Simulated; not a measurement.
Program: an electronic-structure code.

A structure relaxed at PBE0-D4/def2-TZVP, charge 0, multiplicity 1:

Cartesian coordinates in Å:
```
C 1.561 -0.290 0.549
B 0.507 0.524 -0.248
Zn -1.500 0.114 -0.299
O -3.233 -0.324 -0.264
H 2.438 0.285 0.860
H 1.200 -0.902 1.377
H 1.937 -0.997 -0.215
H 0.922 1.417 -0.939
H -3.834 0.171 -0.821
```

(1) Give its formula and SMILES.

(2) Summarise the bond lengths by kind.

Answers

(1) CH5BOZn, `C[BH][Zn][OH]`.

(2) 1 × B–C 1.553 Å; 3 × C–H 1.090 to 1.107 Å; 1 × B–Zn 2.049 Å; 1 × B–H 1.203 Å; 1 × O–Zn 1.788 Å; 1 × H–O 0.958 Å.

Wall-clock time of a run on this molecule: PBE0-D4/def2-TZVP vibrational analysis, 66 s. It ran on 4 threads of Intel Xeon Platinum 8488C. Shared host; development build.
